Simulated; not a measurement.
Energy difference 2 R1 → P1, each structure at its B3LYP-D3(BJ)/def2-TZVP stationary point, reached from a drawn start (curvature not checked).
P1, Cl4 (SMILES ClCl.ClCl) (charge 0, multiplicity 1):
```xyz
4

Cl    -2.22657     0.00000    -1.00688
Cl    -2.22657     0.00000     1.00688
Cl     1.21917     0.00000     0.00000
Cl     3.23398     0.00000     0.00000
```
R1, Cl2 (SMILES ClCl) (charge 0, multiplicity 1, Z-matrix in Å and degrees):
```
Cl
Cl 1 2.0135
```

P less R. No zero-point or thermal terms. One arrangement of each flexible species, with no search for the lowest. No counterpoise correction.

Frozen-core correlation throughout.

Programs: an electronic-structure code (Gaussian basis) for Hartree–Fock, density functionals and correlated methods. Each number belongs to the level named beside it.

Total energies in hartree:

```
structure  PBE/def2-TZVPPD  B3LYP/def2-TZVPPD  CCSD(T)/aug-cc-pV(Q+d)Z
---------  ---------------  -----------------  -----------------------
P1            -1840.047611       -1840.847632             -1838.968547
R1             -920.023374        -920.423990              -919.483236
```

Task: Work out the reaction energy at each level in kcal/mol (1 hartree = 627.50947 kcal/mol), and say how far PBE/def2-TZVPPD lies from CCSD(T)/aug-cc-pV(Q+d)Z.

Result: 
- PBE/def2-TZVPPD: (-1840.047611) − 2 × (-920.023374) = -0.000863 hartree = -0.54 kcal/mol
- B3LYP/def2-TZVPPD: (-1840.847632) − 2 × (-920.423990) = 0.000348 hartree = 0.22 kcal/mol
- CCSD(T)/aug-cc-pV(Q+d)Z: (-1838.968547) − 2 × (-919.483236) = -0.002075 hartree = -1.30 kcal/mol
PBE/def2-TZVPPD less CCSD(T)/aug-cc-pV(Q+d)Z: 0.76 kcal/mol. CCSD(T)/aug-cc-pV(Q+d)Z is the level counted from, the highest shown, and no exact or measured value.

The program is a first-principles code.
